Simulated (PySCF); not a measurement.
# [Zn(N(CH3)2)2] (charge 0, multiplicity 1)

Computed with TPSSh-D3(BJ)/def2-TZVP // BP86-D3(BJ)/def2-SVP (PySCF).

The HOMO comes out as -5.05 eV and the dipole moment comes out as 0.24 D. The HOMO–LUMO gap comes out as 4.47 eV and the LUMO is -0.57 eV. The charge on the central atom (Mulliken) is 0.16 e. The charge on the central atom (meta-Löwdin) is 1.12 e and the total energy is -2048.6534 Ha. The cost is roughly 21 core-minutes.

```xyz
19

Zn     0.1978    -0.0892    -0.3417
N      0.9461     1.5615    -0.2588
C      1.2543     2.3409    -1.4379
C      1.5673     2.0710     0.9448
H      0.9219     3.4065    -1.3299
H      2.3525     2.3802    -1.6711
H      0.7444     1.9333    -2.3367
H      2.6893     2.0891     0.8931
H      1.2497     3.1242     1.1622
H      1.2916     1.4616     1.8317
N     -0.6249    -1.7058    -0.3145
C      0.0620    -2.9384    -0.6334
C     -2.0646    -1.8448    -0.2729
H     -0.1624    -3.7446     0.1132
H     -0.2193    -3.3575    -1.6370
H      1.1639    -2.7985    -0.6358
H     -2.5071    -2.1806    -1.2493
H     -2.3873    -2.6006     0.4902
H     -2.5565    -0.8857    -0.0047
```
